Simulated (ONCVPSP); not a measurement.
**Building the ONCV potential for Pu (PBE, scalar-relativistic).**

plutonium (Pu), optimised norm-conserving Vanderbilt (ONCV), made with ONCVPSP 4.0.1 (PBE, scalar-relativistic). Core [Xe] 4f14 5d10 6s2, reference 5f6 6p6 7s1 7p1. Waves: 7s: rc 3.45 bohr, ncon 4, nbas 8, qcut 2 1/bohr, 3 projectors, debl 0.7 Ha; 6p+7p: rc 2.30 bohr, ncon 4, nbas 8, qcut 6.2 1/bohr, 2 projectors; d scattering state at 0.02 Ha: rc 3.55 bohr, ncon 4, nbas 9, qcut 3.2 1/bohr, 2 projectors, debl 3.9 Ha; 5f: rc 1.40 bohr, ncon 4, nbas 9, qcut 12.5 1/bohr, 3 projectors, debl 1.1 Ha. Local part: polynomial inside 1.00 bohr (lpopt 5, dvloc0 1 Ha). Core correction: polynomial model core, fcfact 0.35.

In the d channel the program set the typed energies aside and used -0.090, 3.810 Ha.

All-electron outer shells of the reference configuration (PBE, scalar-relativistic, ld1.x):

```
shell  level (eV)  outermost node (bohr)  outermost maximum (bohr)
   6s      -50.58                   0.75                      1.29
   6p      -23.94                   0.85                      1.56
   7s       -4.79                   1.69                      3.43
   5f       -3.48                   0.42                      0.99
   7p       -1.67                   2.17                      5.05
```

Task: Estimate the cutoffs (Ha) at which the residual kinetic energy of the hardest occupied pseudo-wave falls to 1 and 0.1 mHa per electron.

Result: 56 Ha and 64 Ha.

Task: Does the potential have ghost states?

Result: Ghosts flagged at negative energy: s at -330.3 eV, s at -40.5 eV, p at -142.0 eV, d at -51.2 eV; GHOST(+) flagged for s at 83.9 eV, d at 104.3 eV. A true bound ghost makes a file unfit for plane-wave use.

Task: Which valence shell sets the plane-wave cutoff?

Result: 5f: 56 Ha for 1 mHa per electron, against 12 Ha for 6p.

Its largest configuration-test error is -21 meV (5f6 6p6 7s0 7p0). 1 of 4 tests not solved or not reliable.

Cost: the ONCVPSP run behind this took 7.8 s of wall time on one thread (processor not recorded).
